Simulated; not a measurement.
`OC[SiH2]O` + `[SH][GeH3]` → `O[SiH2][S][GeH3]` + CH₃OH  (ligand exchange at the Si–C bond)

Calculated with an electronic-structure code (gas phase, PBE0-D4/def2-TZVP geometries, no zero-point term in ΔE). CCSD(T)/CBS adds triple-zeta CCSD(T) − MP2 to the extrapolated MP2 energy (def2 sets, frozen cores). This one scheme is used for every species. For Ge outer-core shells are correlated without core-valence functions, which leaves a few kJ/mol of doubt a bond. Scalar relativity is left out up to krypton. Each species was taken in one conformer, which may not be the lowest.

```
           species  HF/def2-QZVPP energy (Eh)
       `OC[SiH2]O`                 -480.16754
      `[SH][GeH3]`                -2475.31044
`O[SiH2][S][GeH3]`                -2840.41055
             CH₃OH                 -115.10098
```

Question: Work out ΔE.

Answer: ΔE = (-2840.41055) + (-115.10098) − (-480.16754) − (-2475.31044) = -0.03355 Eh = -21.1 kcal/mol. CCSD(T)/CBS gives -21.5 kcal/mol.

Largest T1 diagnostic among the species: 0.012.

From PBE to PBE0 (25 % exact exchange), in def2-TZVPP and without D4, ΔE moves by −0.9 kcal/mol. The D4 term adds −1.2 kcal/mol with B3LYP and −0.7 kcal/mol with PBE0; it sums over pairs of atoms, weighted by their polarisabilities, and B3LYP, whose exchange is more repulsive, gets the larger term.

B3LYP here is the variant with VWN-RPA as its local correlation; programs differ in this.

Wall times of runs on species here (6 to 10 atoms): PBE0-D4/def2-TZVPP single point (4 runs), 1.2 to 3.9 s each on 2 to 4 threads; PBE0-D4/def2-TZVP relaxation (4 runs), 6 to 42 s each on 2 to 4 threads; CCSD(T)/def2-TZVPP single point (4 runs), 6.5 s to 2.2 min each on 2 to 4 threads; CCSD(T)/def2-QZVPP single point, 87 s on 2 threads. They ran on AMD EPYC 9R45 or Arm Neoverse V1 (where recorded). Some hosts were shared, and the program was a development build.
